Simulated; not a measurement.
Species: Bh12+. Configuration: [Rn] 5f8 6f1 (not the ground configuration). Calculated with a radial shooting solver on a logarithmic mesh with Libxc functionals: Dirac Kohn-Sham, BLYP, spin-unpolarised, spherical densities, finite nucleus; open shells fill j = l - 1/2 first; Fermi nuclear charge, rms radius 5.97 fm (estimated from 0.836 A^(1/3) + 0.57 fm).

Normalised radial functions P(r) = r R(r) (large component), r in bohr:

```
   r/bohr * 6d3/2 (the largest magnitude, 1.01, reaches the edge; | marks zero)
 0.001787                             *
 0.002775                             *
 0.004343                             *
 0.006798                             *
  0.01056                             *
  0.01652                             |*
  0.02586                             |  *
  0.04015                             |     *
  0.06284                             |       *
  0.09758                             |    *
   0.1527                       *     |
    0.239                   *         |
   0.3712                             |       *
   0.5809                             |            *
   0.9093             *               |
    1.412  *                          |
     2.21                    *        |
    3.431                            *|
     5.37                             *
```

6d3/2 (empty): eigenvalue -176.59 eV, 3 radial nodes at r = 0.122, 0.314, 0.728 bohr, <r> = 1.33 bohr, 90 % of the charge inside 1.87 bohr.

The calculation behind this took 0.21 s of wall time on one thread (processor not recorded).
